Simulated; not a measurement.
Values are calculated unless marked as measured or tabulated.
All-electron atom: Ne in [He] 2s2 2p5 3s1 (not the ground configuration). Level of theory: Dirac Kohn-Sham, LDA (Slater exchange, Perdew-Wang correlation), spin-unpolarised, spherical densities, point nucleus; open shells fill j = l - 1/2 first (a radial shooting solver on a logarithmic mesh with Libxc functionals).

Normalised radial functions P(r) = r R(r) (large component), r in bohr:

```
   r/bohr * 2s1/2, o 2p1/2, + 3s1/2 (the largest magnitude, 1.09, reaches the edge; | marks zero, & curves that meet)
  0.01069                             o+  *
  0.01381                             o+  *
   0.0177                             o+   *
  0.02287                             o+     *
  0.02954                             |o+     *
  0.03785                             |o+      *
   0.0489                             |o+        *
  0.06316                             | &         *
  0.08159                             | +o        *
   0.1046                             | +  o      *
   0.1351                             | +    o *
   0.1745                             |+   *    o
   0.2236                            *+             o
   0.2888                     *     + |                 o
   0.3731            *             +  |                     o
    0.478      *                  +   |                       o
   0.6175  *                     +    |                        o
   0.7977   *                     +   |                       o
    1.022       *                    +|                   o
     1.32              *              | +            o
    1.706                    *        |     +   o
    2.186                         *   |     o   +
    2.823                            *|  o        +
    3.647                             *o          +
    4.674                             &          +
    6.037                             &       +
    7.799                             &   +
    9.994                             & +
    12.91                             &+
```

2s1/2: eigenvalue -47.962 eV, 1 radial node at r = 0.218 bohr, <r> = 0.870 bohr, 90 % of the charge inside 1.39 bohr. 2p1/2: eigenvalue -25.217 eV, 0 radial nodes, <r> = 0.888 bohr, 90 % of the charge inside 1.53 bohr. 3s1/2: eigenvalue -2.700 eV, 2 radial nodes at r = 0.215, 1.14 bohr, <r> = 4.28 bohr, 90 % of the charge inside 6.66 bohr.

Cost: the calculation behind this took 0.06 s of wall time on one thread (processor not recorded).
